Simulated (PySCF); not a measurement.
Electrostatic solvation of a mixed set.

Level: PBE0/pcSseg-1 in PySCF, non-relativistic, each on one gas-phase PBE0-D3(BJ)/def2-SVP geometry that isn't relaxed in the solvent. The solvent is an IEF-PCM continuum (van der Waals radii × 1.2). Specific hydrogen bonds and non-electrostatic terms are outside this model.

Task: Order them by E(solvent) − E(gas) in chloroform (ε = 4.711), most negative first (kcal/mol).
A. `[CH3:1][C@@H:2]1[C:3]([C:4]#[N:5])=[C:6]1[CH:7]1[CH2:8][CH2:9]1` with C3–C6–C7–C8 34°
B. `[CH2:1]=[CH:2][CH:3]([CH3:4])[CH3:5]` with C1–C2–C3–C4 -118° (3-methyl-1-butene)
C. `c1cnncn1`

Result: C (-5.5), A (-4.7), B (-1.1).

| SMILES | charge | ΔE (kcal/mol) | polarisation term (kcal/mol) | HOMO shift (eV) | dipole gas (D) | dipole solvent (D) | atoms |
| --- | --- | --- | --- | --- | --- | --- | --- |
| c1cnncn1 | 0 | -5.5 | -6.3 | -0.08 | 2.68 | 3.35 | 9 |
| C[C@@H]1C(C#N)=C1C1CC1 | 0 | -4.7 | -5.5 | +0.06 | 5.12 | 6.37 | 18 |
| C=CC(C)C | 0 | -1.1 | -1.1 | -0.02 | 0.34 | 0.45 | 15 |

The polarisation term is half the interaction of the solute with the induced surface charges.

Timing: 6 timed runs behind this (PBE0/pcSseg-1 NMR shielding; inputs of 9 to 18 atoms) needed 6.4 to 56 s of wall time each (median 13 s), on one thread of AMD EPYC 7B13 or Arm Neoverse N1 (where recorded). Some hosts were shared, so the times are rough.
